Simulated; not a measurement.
Consider the formal exchange of groups at a Ga–S bond: `C#C[S][GaH][F]` + `N[CH2][GaH2]` → `[F][GaH][GaH2]` + `C#CSCN`.

Isolated molecules relaxed with PBE0-D4/def2-TZVP; ΔE leaves out vibrations. CCSD(T)/CBS is the MP2 limit (def2-TZVPP, def2-QZVPP) plus CCSD(T) − MP2 in def2-TZVPP, frozen cores. Functionals use def2-TZVPP. HSE06 is defined as in plane-wave codes. For Ga outer-core shells are correlated without core-valence functions, which leaves a few kJ/mol of doubt a bond. Scalar relativity is left out up to krypton. One conformer a species, not always the lowest.

| level | ΔE (kJ/mol) |
| --- | --- |
| r2SCANh-D4 | 33.9 |
| HSE06-D4 | 30.7 |
| BLYP | 23.1 |
| HF/def2-SVP | 46.8 |

Task: What does CCSD(T)/CBS give? (Estimate.)

Result: The calculation gave: +42.2 kJ/mol. The listed levels differ from it by -8.3, -11.5, -19.1, 4.6 kJ/mol.

Largest T1 diagnostic among the species: 0.014.

Leaving LDA and LC-ωPBE aside and taking each functional with its dispersion term where it has one, the values, not all of them listed here, spread over 17.7 kJ/mol, from revPBE-D4 to PBE-QIDH. From r2SCAN to r2SCAN0 (25 % exact exchange), in def2-TZVPP and without D4, ΔE moves by +3.5 kJ/mol.

CCSD(T)/CBS has its own doubt, a few kJ/mol and more with outer-core shells, so smaller differences from it don't rank the levels.

Wall-clock times of runs on species here (6 to 10 atoms): revPBE-D4/def2-TZVPP single point (4 runs), 1.9 to 2.6 s each; PBE0-D4/def2-TZVP vibrational analysis (4 runs), 60 s to 2.4 min each. They ran on 2 to 4 threads of Arm Neoverse V1 or Intel Xeon 6975P-C (where recorded). Some hosts were shared with other jobs. The program was a development build.
